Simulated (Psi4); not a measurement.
C$_{2}$H$_{3}$S (SMILES [CH-]1CS1), charge -1, singlet, geometry from GFN2-xTB (a gas-phase anion, which may not be bound at this level); FNO-CCSD(T)/def2-SVP (Psi4).

Here is a job for Psi4.
```
memory 2 GB

molecule {
-1 1
C    -0.08006124   -0.81117984   -0.86736060
S    -0.01910505   -0.02765062    0.83476936
C    -0.01840078    0.66796604   -0.83271756
H     0.96693948   -1.19518896   -1.04221518
H     0.86871850    1.27326695   -1.08423864
H    -0.93920506    1.22361479   -1.02938693
}

set {
  basis def2-svp
  freeze_core true
}

energy('fno-ccsd(t)')
print_variables()
```

It wrote (shortened):

```
   => Loading Basis Set <=

    Name: DEF2-SVP
    Role: ORBITAL
    Keyword: BASIS

         ---------------------------------------------------------
                                   SCF
               by Justin Turney, Rob Parrish, Andy Simmonett
                          and Daniel G. A. Smith
                              RHF Reference
         ---------------------------------------------------------

  ==> Geometry <==

    Molecular point group: c1
    Full point group: C1

    Geometry (in Angstrom), charge = -1, multiplicity = 1:

       Center              X                  Y                   Z               Mass
    ------------   -----------------  -----------------  -----------------  -----------------
         C           -0.064993923540    -0.789301330447    -0.920039698050    12.000000000000
         S           -0.004037733540    -0.005772110447     0.782090261950    31.972071174400
         C           -0.003333463540     0.689844549553    -0.885396658050    12.000000000000
         H            0.982006796460    -1.173310450447    -1.094894278050     1.007825032230
         H            0.883785816460     1.295145459553    -1.136917738050     1.007825032230
         H           -0.924137743540     1.245493299553    -1.082066028050     1.007825032230

  Running in c1 symmetry.

  Rotational constants: A =      0.82265  B =      0.37079  C =      0.27787 [cm^-1]
  Rotational constants: A =  24662.54047  B =  11115.94492  C =   8330.24357 [MHz]
  Nuclear repulsion =   92.063248442531247

  Charge       = -1
  Multiplicity = 1
  Electrons    = 32
  Nalpha       = 16
  Nbeta        = 16

  ==> Algorithm <==

  SCF Algorithm Type is PK.
  DIIS enabled.
  MOM disabled.
  Fractional occupation disabled.
  Guess Type is SAD.
  Energy threshold   = 1.00e-08
  Density threshold  = 1.00e-08
  Integral threshold = 1.00e-12

  ==> Primary Basis <==

  Basis Set: DEF2-SVP
    Blend: DEF2-SVP
    Number of shells: 29
    Number of basis functions: 61
    Number of Cartesian functions: 64
    Spherical Harmonics?: true
    Max angular momentum: 2

  ==> Integral Setup <==

  Using in-core PK algorithm.
   Calculation information:
      Number of atoms:                   6
      Number of AO shells:              29
      Number of primitives:             57
      Number of atomic orbitals:        64
      Number of basis functions:        61

      Integral cutoff                 1.00e-12
      Number of threads:                 1

  Performing in-core PK
  Using 3577772 doubles for integral storage.
  We computed 93829 shell quartets total.
  Whereas there are 94830 unique shell quartets.

  ==> DiskJK: Disk-Based J/K Matrices <==

    J tasked:                  Yes
    K tasked:                  Yes
    wK tasked:                  No
    Schwarz Cutoff:          1E-12

  Minimum eigenvalue in the overlap matrix is 3.9780578477E-03.
  Reciprocal condition number of the overlap matrix is 7.5911877685E-04.
    Using symmetric orthogonalization.

  ==> Pre-Iterations <==

  SCF Guess: Superposition of Atomic Densities via on-the-fly atomic UHF (no occupation information).

   -------------------------
    Irrep   Nso     Nmo
   -------------------------
     A         61      61
   -------------------------
    Total      61      61
   -------------------------

  ==> Iterations <==

                        Total Energy        Delta E     RMS |[F,P]|

   @RHF iter SAD:  -474.26416147313142   -4.74264e+02   0.00000e+00
   @RHF iter   1:  -474.62284812762931   -3.58687e-01   6.01888e-03 DIIS/ADIIS
   @RHF iter   2:  -474.68868917282407   -6.58410e-02   3.35709e-03 DIIS/ADIIS
   @RHF iter   3:  -474.71133329843462   -2.26441e-02   5.26743e-04 DIIS/ADIIS
   @RHF iter   4:  -474.71226676729123   -9.33469e-04   1.56210e-04 DIIS/ADIIS
   @RHF iter   5:  -474.71235755461691   -9.07873e-05   4.64229e-05 DIIS
   @RHF iter   6:  -474.71236774439836   -1.01898e-05   1.81654e-05 DIIS
   @RHF iter   7:  -474.71237067446765   -2.93007e-06   7.74758e-06 DIIS
   @RHF iter   8:  -474.71237110575396   -4.31286e-07   2.37589e-06 DIIS
   @RHF iter   9:  -474.71237115606448   -5.03105e-08   6.12324e-07 DIIS
   @RHF iter  10:  -474.71237115954307   -3.47859e-09   1.98310e-07 DIIS
   @RHF iter  11:  -474.71237115998440   -4.41332e-10   6.89766e-08 DIIS
   @RHF iter  12:  -474.71237116004113   -5.67297e-11   2.27145e-08 DIIS
   @RHF iter  13:  -474.71237116004608   -4.94538e-12   6.15131e-09 DIIS
  Energy and wave function converged.

  ==> Post-Iterations <==

    Orbital Energies [Eh]
    ---------------------

    Doubly Occupied:

[...]
      16A     -0.051789

    Virtual:

[...]
    Final Occupation by Irrep:
              A
    DOCC [    16 ]
    NA   [    16 ]
    NB   [    16 ]

  @RHF Final Energy:  -474.71237116004608

   => Energetics <=

    Nuclear Repulsion Energy =             92.0632484425312470
    One-Electron Energy =                -843.9552579654480269
    Two-Electron Energy =                 277.1796383628706621
    Total Energy =                       -474.7123711600460751

Computation Completed

Properties will be evaluated at   0.000000,   0.000000,   0.000000 [a0]

Properties computed using the SCF density matrix

 Multipole Moments:

 ------------------------------------------------------------------------------------
     Multipole            Electronic (a.u.)      Nuclear  (a.u.)        Total (a.u.)
 ------------------------------------------------------------------------------------

 L = 1.  Multiply by 2.5417464519 to convert [e a0] to [Debye]
 Dipole X            :         -0.3767211            0.8826661            0.5059450
 Dipole Y            :         -0.2158394            1.2816762            1.0658368
 Dipole Z            :          3.3735533           -3.0860210            0.2875323
 Magnitude           :                                                    1.2143572

 ------------------------------------------------------------------------------------

[...]
      * MP2 total energy:                   -475.119284262446
[...]

        CC integral sort will use                     49.04 mb

        Number of (ab|cd) temporary files:                2
        Number of (ab|ci) temporary files:                3
        Starting temporary file number:                 270

        *****************************************************
        *                                                   *
        *                       CCSD                        *
        *                  Eugene DePrince                  *
        *                                                   *
        *****************************************************

  ==> Input parameters <==

        Freeze core orbitals?                 yes
        Use frozen natural orbitals?          yes
        r_convergence:                  1.000e-07
        e_convergence:                  1.000e-06
        Number of DIIS vectors:                 8
        Number of frozen core orbitals:         7
        Number of active occupied orbitals:     9
        Number of active virtual orbitals:     45
        Number of frozen virtual orbitals:      0

  ==> Memory <==

        minimum memory requirements for CCSD =          3.80 mb
        (T) algorithm:                                  2.78 mb (low-memory)
        memory requirements for CCSD(T) =               2.78 mb

  ==> Define tiling <==

        v(ab,cd) diagrams will be evaluated in   1 blocks.
        v(ab,ci) diagrams will be evaluated in   1 blocks over ov2.
        v(ab,ci) diagrams will be evaluated in   1 blocks over ov.

  Allocate cpu memory (    11.97 mb).....done.
  Initialize cpu memory..................done.

  ==> MP4(SDQ) <==

  Begin singles and doubles coupled cluster iterations

   Iter  DIIS          Energy       d(Energy)          |d(T)|     time
      0   0 1   -0.4358973115   -0.4358973115    0.0169779850        0
      1   1 1   -0.4375098015   -0.0016124901    0.0078305079        1
      2   2 1   -0.4387069664   -0.0011971648    0.0037369064        0
      3   3 1   -0.4388030193   -0.0000960530    0.0013046776        0
      4   4 1   -0.4387446124    0.0000584070    0.0005507807        0
      5   5 1   -0.4387434056    0.0000012068    0.0001905064        0
      6   6 1   -0.4387490505   -0.0000056449    0.0000955858        1
      7   7 1   -0.4387503339   -0.0000012834    0.0000381540        0
      8   8 1   -0.4387490457    0.0000012883    0.0000144417        0
      9   8 2   -0.4387491191   -0.0000000734    0.0000051164        0
     10   8 3   -0.4387492575   -0.0000001385    0.0000020663        1
     11   8 4   -0.4387492530    0.0000000046    0.0000006870        0
     12   8 5   -0.4387492650   -0.0000000120    0.0000002933        0
     13   8 6   -0.4387492601    0.0000000050    0.0000001112        0
     14   8 7   -0.4387492583    0.0000000017    0.0000000477        1

  CCSD iterations converged!

        T1 diagnostic:                         0.011688897001
        D1 diagnostic:                         0.032761093685

        OS MP2 FNO correction:                 0.000000000000
        SS MP2 FNO correction:                -0.000000000000
        MP2 FNO correction:                    0.000000000000

        OS MP2 correlation energy:            -0.306435570145
        SS MP2 correlation energy:            -0.100477532255
        MP2 correlation energy:               -0.406913102400
      * MP2 total energy:                   -475.119284262446

        OS MP2.5 correlation energy:          -0.322446464848
        SS MP2.5 correlation energy:          -0.097890904452
        MP2.5 correlation energy:             -0.420337369301
      * MP2.5 total energy:                 -475.132708529347

        OS MP3 correlation energy:            -0.338457359552
        SS MP3 correlation energy:            -0.095304276650
        MP3 correlation energy:               -0.433761636202
      * MP3 total energy:                   -475.146132796248

        OS MP4(SDQ) correlation energy:       -0.345545056021
        SS MP4(SDQ) correlation energy:       -0.087859364137
        MP4(SDQ) correlation energy:          -0.438862161341
      * MP4(SDQ) total energy:              -475.151233321387

        OS CCSD correlation energy:           -0.346888927163
        SS CCSD correlation energy:           -0.091860331145
        CCSD correlation energy:              -0.438749258308
      * CCSD total energy:                  -475.151120418354

  Total time for CCSD iterations:        2.34 s (user)
                                         0.96 s (system)
                                            4 s (total)

  Time per iteration:                    0.16 s (user)
                                         0.06 s (system)
                                         0.29 s (total)

        ==> Resort (ov|vv) integrals for low-memory (T) computation <==

        *******************************************************
        *                                                     *
        *                      CCSD(T)                        *
        *                                                     *
        *******************************************************

        Using low-memory algorithm.

        num_threads:                      1
        memory requirements:        2.78 mb

        Number of abc combinations: 16215

        Computing (T) correction...

        % complete  total time
              10.0
              20.0
              30.0
              40.0
              50.0
              60.0
              70.0
              80.0
              90.0

        (T) energy                            -0.015818192945

        CCSD(T) correlation energy            -0.454567451253
      * CCSD(T) total energy                -475.166938611299

  Variable Map:
  ----------------------------------------------------------------------------
[...]
  Array Variable Map:
  ----------------------------------------------------------------------------
[...]
[...]
```
